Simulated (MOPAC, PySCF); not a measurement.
Ligand exchange on a metal centre used in film growth or etching (Hf CH3-Br). Gas-phase values, no solvent. One relaxed conformer stands for each flexible species; it need not be the lowest.

Quantity: redistribution energy (mixed species minus the weighted end members), in kcal/mol. Semi-empirical values (MOPAC) are differences of heats of formation.

Level 1: PBE-D3(BJ)/def2-TZVP // r2SCAN-D4/def2-SVP (PySCF)
Level 2: BP86/6-31G* (LANL2DZ on Hf) // r2SCAN-D4/def2-SVP (PySCF)
Level 3: PBE/6-31G* (LANL2DZ on Hf) // r2SCAN-D4/def2-SVP (PySCF)
Level 4: PM7 // r2SCAN-D4/def2-SVP (MOPAC)

```tsv
species	level 1	level 2	level 3	level 4
3 of 4 CH3 replaced by Br: [Hf(CH3)(Br)3]	-3.31	-3.60	-3.61	0.35
2 of 4 CH3 replaced by Br: [Hf(CH3)2(Br)2]	-4.20	-4.67	-4.66	0.87
1 of 4 CH3 replaced by Br: [Hf(CH3)3(Br)]	-2.74	-3.08	-3.05	1.91
```
